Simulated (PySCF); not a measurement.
All runs: PySCF with density fitting, gas phase, non-relativistic, closed shells, each molecule at its own PBE0-D3(BJ)/def2-SVP geometry. Shieldings use GIAOs. Starting from CAM-B3LYP/pcSseg-1, one thing was changed at a time: the functional to LC-wPBE, the functional to LDA, the functional to KT2.

Changes against CAM-B3LYP/pcSseg-1 in 6 molecules:

```tsv
molecule	changed to	HOMO energy (eV)	mean 1H shielding (ppm)	mean 13C shielding (ppm)
CNB(C)C	LC-wPBE	-1.40	+0.01	+5.9
CNB(C)C	LDA	+2.60	-0.56	-1.6
CNB(C)C	KT2	+2.64	-0.17	+0.7
CC(C)BN	LC-wPBE	-1.35	-0.01	+8.1
CC(C)BN	LDA	+2.74	-0.61	-2.9
CC(C)BN	KT2	+2.68	-0.19	-0.4
BCCC=C	LC-wPBE	-1.43	-0.06	+6.9
BCCC=C	LDA	+2.27	-0.84	-5.6
BCCC=C	KT2	+2.45	-0.16	+6.2
BC(=C)CC	LC-wPBE	-1.37	-0.07	+7.3
BC(=C)CC	LDA	+2.11	-0.69	-5.6
BC(=C)CC	KT2	+2.30	-0.11	+6.3
B/C(C)=C\C	LC-wPBE	-1.34	-0.04	+6.9
B/C(C)=C\C	LDA	+2.11	-0.69	-5.4
B/C(C)=C\C	KT2	+2.25	-0.13	+6.0
BC1CCC1	LC-wPBE	-1.36	+0.03	+9.0
BC1CCC1	LDA	+2.67	-0.83	-5.2
BC1CCC1	KT2	+2.68	-0.33	-3.1
```

For `[BH3-][NH2+]C1CC1` the CAM-B3LYP/pcSseg-1 run gave HOMO energy -9.09 eV, mean 1H shielding 29.81 ppm, mean 13C shielding 167.0 ppm. The changed runs lost their labels:

```csv
run,HOMO energy (eV),mean 1H shielding (ppm),mean 13C shielding (ppm)
A,-6.29,29.19,163.2
B,-10.51,29.82,173.2
C,-6.32,29.58,166.8
```

**Question.** Which run belongs to which change?

**Answer.** A: LDA; B: LC-wPBE; C: KT2.

| run | change of HOMO energy (eV), here / mean of the others | change of mean 1H shielding (ppm), here / mean of the others | change of mean 13C shielding (ppm), here / mean of the others | next best match |
| --- | --- | --- | --- | --- |
| A | +2.80 / +2.42 | -0.62 / -0.70 | -3.8 / -4.4 | KT2 |
| B | -1.42 / -1.38 | +0.01 / -0.02 | +6.2 / +7.4 | KT2 |
| C | +2.77 / +2.50 | -0.23 / -0.18 | -0.2 / +2.6 | LDA |

Each run is given to the change whose mean effect on the other molecules lies nearest, every quantity measured in units of its scatter between molecules.

**Question.** Would one quantity have been enough? Give each run to the change with the nearest mean effect on that quantity alone.

**Answer.** mean 1H shielding: 3 of 3 runs rightly; mean 13C shielding: 3 of 3 runs rightly; HOMO energy: 2 of 3 runs rightly.

Only sets that this rule tells apart clearly are shown.

Wall times with 14 to 15 atoms in the input: LDA/pcSseg-1 NMR shielding (7 runs), 7.8 to 18 s each; CAM-B3LYP/pcSseg-1 NMR shielding (7 runs), 8.7 to 24 s each; KT2/pcSseg-1 NMR shielding (7 runs), 10 to 26 s each; LC-wPBE/pcSseg-1 NMR shielding (7 runs), 12 to 31 s each. They ran on one thread of various Arm Neoverse and Intel Xeon processors. Each time covers all that its run computed. The hosts were shared, so the times are rough.
